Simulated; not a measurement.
A nudged elastic band was laid between two geometries of C$_{2}$H$_{8}$AlFSi (13 atoms, charge 0, multiplicity 1).

All numbers below come from an electronic-structure code, RKS PBE0-D4/STO-3G.

- movable images: 5
- climbing image: yes
- spring: 5.0 eV/Å²
- optimiser: quadratic models (default)
- start path: IDPP
- force threshold: 0.05 eV/Å
- iteration limit: 60
- end points: relaxed

Initial state:

```xyz
13
Properties=species:S:1:pos:R:3
F -2.145 1.281 0.604
C -0.818 0.790 0.576
Al -0.562 -0.964 1.413
C -0.318 0.692 -0.913
Si 1.288 -0.269 -0.909
H -0.168 1.551 1.071
H 0.246 -1.069 2.672
H -1.323 -2.133 0.866
H -0.209 1.680 -1.379
H -1.062 0.140 -1.503
H 1.566 -1.003 -2.120
H 1.094 -1.257 0.164
H 2.429 0.527 -0.526
```

Final state:

```xyz
13
Properties=species:S:1:pos:R:3
F -2.146 1.280 0.602
C -0.819 0.790 0.576
Al -0.561 -0.964 1.414
C -0.317 0.692 -0.913
Si 1.289 -0.269 -0.909
H -0.169 1.551 1.072
H -1.323 -2.133 0.868
H 0.247 -1.068 2.672
H -0.208 1.681 -1.378
H -1.062 0.141 -1.504
H 1.565 -1.003 -2.120
H 1.095 -1.257 0.163
H 2.430 0.526 -0.527
```

Question: What changes between the two ends?

Answer: No bond is made or broken. The dihedral F1–C2–Al3–H8 goes from 60 to -113°. The two ends are copies of one structure, up to a mirror image or an exchange of like atoms.

Question: What energy profile does the band end with?

Answer: The forces met the threshold. The highest image is number 3 of 0 to 6, 0.136 eV above the ends, which have the same energy within 2 meV. A vibrational analysis at the climbing image gives one clearly imaginary mode, 70i cm⁻¹: a first-order saddle point. Limits of this set-up: minimal basis.

```
image  path coordinate (Å)  energy (eV)  dihedral F1–C2–Al3–H8 (°)
    0                 0.00        0.000                         60
    1                 1.27        0.081                         45
    2                 2.53        0.117                         16
    3                 3.80        0.136                        -21
    4                 4.92        0.125                        -56
    5                 6.04        0.081                        -87
    6                 7.15        0.000                       -113
```

Question: What is the geometry of the highest image?

Answer: 
```xyz
13
Properties=species:S:1:pos:R:3
F -2.176 1.189 0.113
C -0.930 0.575 0.410
Al -1.136 -0.992 1.552
C -0.187 0.276 -0.942
Si 1.675 0.097 -0.775
H -0.311 1.336 0.948
H -0.058 -2.033 1.574
H -2.374 -1.138 2.385
H -0.385 1.108 -1.634
H -0.606 -0.619 -1.422
H 2.250 -0.290 -2.041
H 2.012 -0.900 0.212
H 2.247 1.357 -0.365
```

Question: What are the harmonic wavenumbers there?

Answer: 70i, 72, 116, 170, 257, 280, 390, 594, 615, 640, 713, 753, 868, 957, 975, 1075, 1125, 1129, 1145, 1203, 1227, 1377, 1424, 1485, 1708, 2506, 2556, 2682, 2736, 2737, 3213, 3365, 3473 cm⁻¹.

Run time: 2.4 min on 1 thread of Arm Neoverse V1, on a shared host, peak memory 0.12 GiB.
